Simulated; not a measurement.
Reactions of `C[SiH](S)CO`.

Isolated molecules relaxed with PBE0-D4/def2-TZVP; ΔE leaves out vibrations. CCSD(T)/CBS is the MP2 limit (def2-TZVPP, def2-QZVPP) plus CCSD(T) − MP2 in def2-TZVPP, frozen cores. This one scheme is used for every species. Functionals use def2-TZVPP. For Ge outer-core shells are correlated without core-valence functions, which leaves a few kJ/mol of doubt a bond. Scalar relativity is left out up to krypton. One conformer a species, not always the lowest.

```csv
reaction,PBE0-D4 (eV),B2PLYP (eV)
`C[SiH](S)CO` → `CO[SiH](C)S`,-1.10,-1.24
`C[SiH](S)CO` + HCl → `C[SiH](S)CCl` + H₂O,-0.36,-0.36
`C[SiH](S)CO` + CH₃SH → `CS[SiH](C)S` + CH₃OH,-0.81,-0.78
`C[SiH](S)CO` → `OCS` + `C[SiH]`,3.60,3.37
`C[SiH](S)CO` + H–F → `OC[SiH](F)S` + CH₄,-1.39,-1.57
`C[SiH](S)CO` → `CO[SiH2]SC`,-0.45,-0.60
`C[SiH](S)CO` + `O[CH2][GeH2][SiH3]` → `OC[SiH](O)S` + `C[CH2][GeH2][SiH3]`,-1.55,-1.63
`C[SiH](S)CO` + H₂O → `C[SiH](O)S` + CH₃OH,-1.09,-1.25
`C[SiH](S)CO` + `O[SiH3]` → `C[SiH](S)O[SiH3]` + CH₃OH,-1.28,-1.40
`C[SiH](S)CO` + `N[SiH3]` → `C[SiH](S)N[SiH3]` + CH₃OH,-0.76,-0.81
```

Problem. Give the CCSD(T)/CBS values in the same order. (Best estimate.)

Solution. Computed: -1.20, -0.44, -0.81, 3.47, -1.45, -0.54, -1.66, -1.15, -1.38, -0.84 eV.

Largest T1 diagnostic: 0.012, for `C[SiH]`.

Wall-clock times of runs on species here: PBE0-D4/def2-TZVP vibrational analysis (13 runs), 0.8 s to 4 min each. They ran on 2 to 4 threads of various AMD EPYC, Arm Neoverse and Intel Xeon processors (where recorded), plus one NVIDIA H100 GPU for one of the runs. Some shared hosts and GPUs; development build.
